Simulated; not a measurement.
A geometry optimisation was started from the structure below. [H9Si4]+ (intended: bonds 9 H–Si, 3 Si–Si), torsions set: Si1-Si2-Si3-Si4 = 180 deg, Si2-Si3-Si4-H11 = 60 deg.

```xyz
13

Si     2.8992     1.3168     0.5369
Si     0.6993     0.9979    -0.2362
Si    -0.4781    -0.9975     0.3359
Si    -2.6512    -1.0967    -0.5444
H      3.8433     0.2177     0.7745
H      3.7254     2.4686     0.9496
H      0.1068     2.2610     0.2597
H      0.9542     1.2558    -1.6691
H      0.4773    -2.0397    -0.0757
H     -0.3532    -0.9773     1.8051
H     -2.5571    -1.0296    -1.9997
H     -3.2224    -2.3830    -0.1282
H     -3.4435     0.0060    -0.0081
```
Charge +1, spin multiplicity 1.

**Question.** Where does a relaxation with PBE0/def2-TZVP, restricted as run take it?

**Answer.** After 49 energy evaluations the energy has fallen by 25.0 kcal/mol and it rearranges. Against the intended bonding: Newly counted as bonds: Si1–H10 (4.18 → 1.68 Å). The end point (C1): minimum.

Final geometry:
Distances (Å): Si1–Si2 2.316, Si1–H5 1.477, Si1–H6 1.478, Si1–H10 1.675, Si2–Si3 2.334, Si2–H7 1.475, Si2–H8 1.475, Si3–Si4 2.362, Si3–H9 1.484, Si3–H10 1.681, Si4–H11 1.480, Si4–H12 1.479, Si4–H13 1.480; angles (°): Si2–Si1–H5 121.1, Si2–Si1–H6 120.2, Si2–Si1–H10 92.6, H5–Si1–H6 116.8, H5–Si1–H10 96.7, H6–Si1–H10 94.6, Si1–Si2–Si3 70.0, Si1–Si2–H7 113.7, Si1–Si2–H8 115.0, Si3–Si2–H7 115.2, Si3–Si2–H8 114.8, H7–Si2–H8 118.8, Si2–Si3–Si4 125.8, Si2–Si3–H9 111.5, Si2–Si3–H10 91.8, Si4–Si3–H9 120.7, Si4–Si3–H10 98.2, H9–Si3–H10 93.7, Si3–Si4–H11 104.1, Si3–Si4–H12 107.0, Si3–Si4–H13 105.3, H11–Si4–H12 113.5, H11–Si4–H13 112.7, H12–Si4–H13 113.2, Si1–H10–Si3 105.3.

Another start of this set ends 2.43 kcal/mol lower at this level (bonds 10 H–Si, 3 Si–Si; C1). On the way the run lingered on a plateau 12.9 kcal/mol above its end. Bonds are judged by distance (1.2 times the sum of covalent radii, 1.32 for bridging hydrogen, 1.5 where pieces are held stiffly; atoms across a flat four-ring of two O, N, S or halogen bridges, and doubly bridged s-block atoms, are not joined).
